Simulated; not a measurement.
Input (RPA@PBE/def2-QZVPP): A basis named .json is the Basis Set Exchange file of that set.

Input:
```yaml
crystal:
  periodic: [false, false, false]
  atoms:
    - {symbol: Tm, position_ang: [0.00000000, 0.00000000, 0.00000000]}
basis:
  gaussian:
    orbitals: def2-QZVPP.json
hamiltonian:
  xc: pbe
magnetization: {spin_polarized: true, initial_magnetization: 1}
correlation: {method: rpa, electrons: outside_noble_gas}
scf: {lower_state_search: full}
```

Output:

```
Functional definition: PBE
integrals: 0.15 GiB planned
999 factors; integrals over basis functions are off by at most 2.7e-4 eV
mean field: 0.55 GiB planned
mean field evaluation 1: about -29549.2356 eV, gradient 2.5e1 eV
mean field evaluation 2: about -29549.2337 eV, gradient 2.5e1 eV
mean field evaluation 4: about -29549.2603 eV, gradient 2.7e1 eV
mean field evaluation 8: about -29549.4709 eV, gradient 2.0e1 eV
mean field evaluation 16: about -29550.1185 eV, gradient 2.8e-1 eV
mean field evaluation 32: about -29549.9691 eV, gradient 6.4e-6 eV
mean field evaluation 64: about -29544.9808 eV, gradient 6.2e-5 eV
mean field evaluation 96: about -29550.1294 eV, gradient 1.8e-3 eV
mean field evaluation 128: about -29550.0192 eV, gradient 2.2e0 eV
mean field evaluation 160: about -29550.1294 eV, gradient 1.1e-1 eV
mean field evaluation 192: about -29545.8780 eV, gradient 1.2e1 eV
mean field evaluation 224: about -29550.0510 eV, gradient 5.5e0 eV
mean field evaluation 256: about -29550.1178 eV, gradient 2.9e-1 eV
mean field evaluation 288: about -29549.9691 eV, gradient 1.1e-1 eV
mean field evaluation 320: about -29549.4667 eV, gradient 2.0e1 eV
mean field evaluation 352: about -29548.1190 eV, gradient 8.6e0 eV
mean field evaluation 384: about -29549.3713 eV, gradient 2.3e1 eV
mean field -29550.12937723 eV, -1085.9472248161 hartree, gradient 7.1e-6 eV, S^2 0.750787; 14 other end points of the search recorded, 0 dependent functions left out
13 core orbitals not correlated
reference -29451.03582257 eV, -1082.3056038503 hartree; 8, 7 occupied and 117, 118 virtual orbitals, 999 factors
Total energy: -29475.70140540 eV, -1083.2120473003 hartree
```
